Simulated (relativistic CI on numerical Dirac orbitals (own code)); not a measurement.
# Electric-dipole lines of Cn35+

Calculated at this level of theory: Dirac-Coulomb-Breit CI, KLI orbitals optimised for each configuration, QED by a radiative potential, unscaled Slater integrals (own radial code, finite nucleus).

CI space (outside the closed core [Kr] 4d10): 4f14 5s2 5p6 5d9, 4f14 5s2 5p6 5d8 5f, 4f14 5s2 5p5 5d10, 4f14 5s2 5p6 5d8 6s, 4f14 5s2 5p6 5d8 5g, 4f14 5s2 5p5 5d9 5f, 4f14 5s 5p6 5d10, 4f14 5s2 5p6 5d7 5f 6s, 4f14 5s2 5p6 5d8 6p, 4f14 5s2 5p5 5d9 5g, 4f14 5s 5p6 5d9 5f, 4f14 5s2 5p6 5d7 6s 6p, 4f14 5s2 5p6 5d8 6d, 4f14 5s2 5p6 5d7 5f 5g, 4f14 5s2 5p5 5d9 6s, 4f14 5s 5p6 5d9 5g, 4f14 5s2 5p6 5d8 6f, 4f14 5s2 5p6 5d8 7s, 4f14 5s2 5p5 5d9 6p, 4f14 5s2 5p6 5d8 7p, 4f13 5s2 5p6 5d10, 4f14 5p6 5d10 5f, 4f14 5p6 5d10 6p, 4f14 5s2 5p6 5d7 6s2, 4f14 5s2 5p6 5d6 5f 6s2, 4f14 5s2 5p6 5d6 5g 6s2, 4f14 5s2 5p5 5d7 5f 6s2, 4f14 5p6 5d10 6s, 4f14 5p5 5d10 5f 6s, 4f14 5p6 5d10 5g, 4f14 5p5 5d10 5f 5g, 4f14 5p6 5d9 6s2, 4f14 5p6 5d8 5f 6s2, 4f14 5p5 5d10 6s2, 4f14 5p6 5d8 5g 6s2, 4f14 5p5 5d9 5f 6s2. Double excitations out of closed p, d and f shells are left out; levels of such configurations are missing from the list, as are those of other unlisted configurations, and high levels can miss mixing partners.

| λ vac (nm) | Lower | Upper | A (s⁻¹) | log gf | S velocity/length |
| --- | --- | --- | --- | --- | --- |
| 2.7564 | 4f14 5s2 5p6 5d9 2D_5/2 [1] | 4f14 5s2 5p5 5d9 6s 2F°_7/2 [239] | 2.39e+12 | 0.34 | 0.84 |
| 2.9512 | 4f14 5s2 5p6 5d9 2D_3/2 [2] | 4f14 5s2 5p5 5d10 2P°_1/2 [270] | 1.24e+13 | 0.51 | 0.93 |
| 3.6578 | 4f14 5s2 5p6 5d9 2D_5/2 [1] | 4f14 5s2 5p6 5d8 6p 2F°_7/2 [113] | 2.77e+12 | 0.65 | 0.85 |
| 3.6592 | 4f14 5s2 5p6 5d9 2D_5/2 [1] | 4f14 5s2 5p6 5d8 6p 2P°_3/2 [112] | 2.71e+12 | 0.34 | 0.84 |
| 3.6791 | 4f14 5s2 5p6 5d9 2D_3/2 [2] | 4f14 5s2 5p6 5d8 6p 2D°_3/2 [115] | 4.16e+12 | 0.53 | 0.82 |
| 3.6820 | 4f14 5s2 5p6 5d9 2D_5/2 [1] | 4f14 5s2 5p6 5d8 6p 2D°_5/2 [110] | 2.19e+12 | 0.43 | 0.82 |
| 4.4835 | 4f14 5s2 5p6 5d9 2D_5/2 [1] | 4f14 5s2 5p6 5d8 5f 2P°_3/2 [78] | 1.07e+13 | 1.11 | 0.71 |
| 4.4939 | 4f14 5s2 5p6 5d9 2D_5/2 [1] | 4f14 5s2 5p6 5d8 5f 2F°_7/2 [76] | 1.03e+13 | 1.40 | 0.71 |
| 4.5037 | 4f14 5s2 5p6 5d9 2D_3/2 [2] | 4f14 5s2 5p6 5d8 5f 2F°_5/2 [102] | 1.11e+13 | 1.31 | 0.71 |
| 4.5239 | 4f14 5s2 5p6 5d9 2D_5/2 [1] | 4f14 5s2 5p6 5d8 5f 2D°_5/2 [75] | 9.72e+12 | 1.25 | 0.66 |
| 4.5949 | 4f14 5s2 5p6 5d9 2D_3/2 [2] | 4f14 5s2 5p6 5d8 5f 2D°_3/2 [101] | 8.78e+12 | 1.05 | 0.65 |
| 4.9257 | 4f14 5s2 5p6 5d9 2D_3/2 [2] | 4f14 5s2 5p6 5d8 5f 2P°_1/2 [94] | 4.20e+12 | 0.48 | 0.63 |
| 5.1487 | 4f14 5s2 5p6 5d8 5f 4D°_5/2 [3] | 4f14 5s2 5p5 5d9 5f 4D_3/2 [196] | 1.66e+12 | 0.42 | 0.88 |
| 5.1873 | 4f14 5s2 5p6 5d8 5f 4D°_5/2 [3] | 4f14 5s2 5p6 5d8 5g 2G_7/2 [191] | 7.70e+11 | 0.40 | 0.98 |
| 5.3001 | 4f14 5s2 5p6 5d8 5f 4H°_11/2 [9] | 4f14 5s2 5p6 5d8 5g 2G_9/2 [194] | 8.45e+11 | 0.55 | 0.91 |
| 5.3330 | 4f14 5s2 5p6 5d8 5f 2I°_13/2 [6] | 4f14 5s2 5p6 5d8 5g 2H_11/2 [178] | 7.26e+11 | 0.57 | 0.90 |
| 5.3436 | 4f14 5s2 5p6 5d8 5f 4G°_9/2 [7] | 4f14 5s2 5p6 5d8 5g 2H_11/2 [178] | 7.69e+11 | 0.60 | 1.11 |
| 5.3629 | 4f14 5s2 5p6 5d8 5f 4H°_13/2 [18] | 4f14 5s2 5p5 5d9 5f 4G_11/2 [204] | 1.07e+12 | 0.74 | 0.90 |
| 5.3699 | 4f14 5s2 5p6 5d8 5f 4H°_11/2 [9] | 4f14 5s2 5p6 5d8 5g 2H_11/2 [178] | 8.47e+11 | 0.64 | 1.01 |
| 5.4095 | 4f14 5s2 5p6 5d8 5f 4I°_15/2 [15] | 4f14 5s2 5p5 5d9 5f 4H_13/2 [195] | 1.40e+12 | 0.93 | 0.90 |
| 5.4373 | 4f14 5s2 5p6 5d8 5f 2H°_9/2 [13] | 4f14 5s2 5p6 5d8 5g 2I_11/2 [182] | 1.15e+12 | 0.79 | 1.21 |
| 5.4421 | 4f14 5s2 5p6 5d8 5f 4H°_11/2 [9] | 4f14 5s2 5p6 5d8 5g 2I_13/2 [167] | 8.20e+11 | 0.71 | 1.25 |
| 5.4904 | 4f14 5s2 5p6 5d8 5f 2I°_13/2 [6] | 4f14 5s2 5p6 5d8 5g 2K_15/2 [160] | 1.24e+12 | 0.95 | 1.30 |
| 5.5171 | 4f14 5s2 5p6 5d8 5f 2F°_7/2 [27] | 4f14 5s2 5p5 5d9 5f 2G_9/2 [229] | 1.80e+12 | 0.91 | 1.02 |
| 5.5485 | 4f14 5s2 5p6 5d9 2D_5/2 [1] | 4f14 5s2 5p6 5d8 5f 2G°_7/2 [28] | 4.87e+11 | 0.25 | 0.66 |
| 5.6209 | 4f14 5s2 5p6 5d8 5f 4H°_13/2 [18] | 4f14 5s2 5p6 5d8 5g 4I_15/2 [169] | 1.09e+12 | 0.92 | 1.21 |
| 5.6238 | 4f14 5s2 5p6 5d8 5f 2I°_13/2 [6] | 4f14 5s2 5p5 5d9 5f 2H_11/2 [148] | 1.10e+12 | 0.80 | 0.88 |
| 5.6608 | 4f14 5s2 5p6 5d8 5f 4G°_11/2 [23] | 4f14 5s2 5p6 5d8 5g 4H_13/2 [189] | 1.00e+12 | 0.83 | 1.24 |
| 5.6840 | 4f14 5s2 5p6 5d8 5f 4I°_15/2 [15] | 4f14 5s2 5p6 5d8 5g 4K_17/2 [159] | 1.22e+12 | 1.03 | 1.30 |
| 5.7036 | 4f14 5s2 5p6 5d8 5f 4H°_11/2 [9] | 4f14 5s2 5p5 5d9 5f 4G_9/2 [145] | 7.37e+11 | 0.56 | 0.86 |

Terms are leading LS components. Brackets give the number of a level in order of energy, since labels repeat. The list gives strong lines, with weight on those to low levels, among the lowest 400 of 6698 levels, so that lines to higher ones, which can be the strongest, are missing. Levels whose partners in the same complex of configurations lie outside the list can be far off, and so can their lines. Rates are taken at the computed energies, electric ones in the length gauge. A velocity-to-length ratio far from 1 marks an uncertain rate.

At this charge energies of transitions that change n are usually good to better than 1 %, and those within a shell (Δn = 0) to a few per cent.

LS names give the leading component of a level, which can be under half, so a name can repeat, a term be missing and a line seem to break the LS rules.

Run time: the run behind this took 14 s on one thread of Arm Neoverse V1. The host was shared, so the time is rough.
